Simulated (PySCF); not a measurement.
Species: C6H4FN2P.
Numbering: `[CH3:1][c:2]1[n:3][cH:4][c:5]([F:6])[c:7]([C:8]#[N:9])[p:10]1` (hydrogens: H11, H12, H13 on C1; H14 on C4)

Cartesian coordinates in Å at the GFN2-xTB level; atoms count from 1:
```
atom  x, y, z in Å
C1    -2.5368   -0.5978    0.0581
C2    -1.0951   -0.1941    0.0219
N3    -0.8593    1.0956   -0.0082
C4     0.3520    1.6139   -0.0412
C5     1.5233    0.8738   -0.0481
F6     2.6878    1.5445   -0.0841
C7     1.5530   -0.5178   -0.0204
C8     2.7915   -1.1973   -0.0304
N9     3.7866   -1.7654   -0.0382
P10    0.0976   -1.4960    0.0266
H11   -3.0606   -0.1711   -0.7955
H12   -3.0071   -0.2018    0.9569
H13   -2.6417   -1.6808    0.0449
H14    0.4081    2.6940   -0.0644
```

Level of theory: TDDFT wB97X-D/def2-SVPD, vertical, gas phase, core orbitals frozen in the response (PySCF 2.14.0, density-fitted response routines).

Frontier orbitals with the atoms that hold most of them (Löwdin shares over 4%, at most four atoms; ? is withheld):

| orbital | ε (eV) | atoms |
| --- | --- | --- |
| LUMO+2 | 1.89 | P10 31%, C8 16%, C7 12%, C5 11% |
| LUMO+1 | -0.30 | C2 23%, C5 17%, P10 15%, N3 12% |
| LUMO | -1.48 | ? |
| HOMO | -9.67 | P10 26%, C2 20%, C4 16%, C5 11% |
| HOMO-1 | -9.76 | ? |
| HOMO-2 | -10.55 | C7 21%, N9 20%, C8 14%, C5 12% |
| HOMO-3 | -11.54 | P10 33%, N9 18%, C7 14%, C8 12% |

Question: Give the leading atoms of the LUMO.

Answer: P10 (bonded to 2 C) 27%; C7 (bonded to 2 C and P) 18%; C4 (bonded to C, N and H) 13%; N3 (bonded to 2 C) 12%. By element: carbon 31% or more, phosphorus 27%, nitrogen 12% or more.

Question: Which atoms hold the HOMO-1, and with what shares?

Answer: N3 (bonded to 2 C) 44%; P10 (bonded to 2 C) 24%; C2 (bonded to C, N and P) 10%; C4 (bonded to C, N and H) 7%. By element: nitrogen 44% or more, phosphorus 24%, carbon 17% or more.

Question: The HOMO–LUMO gap is 8.20 eV. Where does the response calculation put the lowest singlet, and from which orbitals?

Answer: S1 is at 3.54 eV (f = 0.0045), 4.65 eV below the gap, made of HOMO-1→LUMO (98%). Its leading pair isn't HOMO and LUMO; the energies of that pair differ by 8.29 eV. 

Question: One configuration dominates each of S1, S2, S3 and S8. Which, and how do the shares of the two leading atoms of either orbital change from the occupied to the empty one?

Answer: 
- S1 (3.54 eV, f 0.0045), HOMO-1→LUMO (98%): N3 44% → 12%, P10 24% → 27%, C7 at most 8% → 18%
- S2 (4.26 eV, f 0.086), HOMO→LUMO (84%): P10 26% → 27%, C2 20% → at most 12%, C7 at most 11% → 18%
- S3 (4.44 eV, f 0.0000), HOMO-1→LUMO+1 (98%): N3 44% → 12%, P10 24% → 15%, C2 10% → 23%, C5 at most 8% → 17%
- S8 (6.39 eV, f 0.217), HOMO-2→LUMO+1 (88%): C7 21% → at most 13%, N9 20% → at most 13%, C2 at most 13% → 23%, C5 12% → 17%

Löwdin shares depend on the basis, the more so with diffuse functions.

Run time: the TDDFT wB97X-D/def2-SVPD run behind this (14 atoms in its input) took 3.5 min (wall time) on one thread (processor not recorded).
